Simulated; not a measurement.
Correlation energies of CH4Cl3NTi, SMILES `C[NH][Ti]([Cl])([Cl])[Cl]` by basis set

Z-matrix (Å, degrees):
```
C
Ti 1 2.916
N 1 1.446 2 30.8
H 1 1.095 2 122.8 3 -75.9
H 1 1.095 2 122.9 3 75.6
H 1 1.092 2 79.3 3 179.8
Cl 2 2.196 1 93.9 3 125.3
Cl 2 2.196 1 93.9 3 -125.4
Cl 2 2.184 1 130.5 3 -0.0
H 3 1.013 1 114.2 2 -179.9
```

Charge 0, multiplicity 1. Correlated methods include outer-core shells of Ti, which these sets cover unevenly. Scalar relativity is left out up to krypton. Geometry: relaxed with PBE0-D4/def2-TZVP. It is one conformer, not always the lowest. Frozen core, restricted reference, the Gaussian-basis code of the program.

| basis | HF (Eh) | MP2 corr. | CCSD corr. | (T) | CCSD(T) total |
| --- | --- | --- | --- | --- | --- |
| def2-SVP | -2321.14270 | -1.03889 | -1.07348 | -0.05085 | -2322.26703 |
| def2-TZVPP | -2321.85103 | -1.40106 | – | – | – |
| def2-QZVPP | -2321.90908 | -1.52090 | – | – | – |

Wall times of runs on this molecule (10 atoms): PBE0-D4/def2-SVP single point, 2.7 s; MP2/def2-TZVPP single point, 9.5 s; MP2/def2-QZVPP single point, 46 s; PBE0-D4/def2-TZVP vibrational analysis, 6.1 min. They ran on 4 threads of Arm Neoverse V2. The hosts were shared, and the program was a development build.
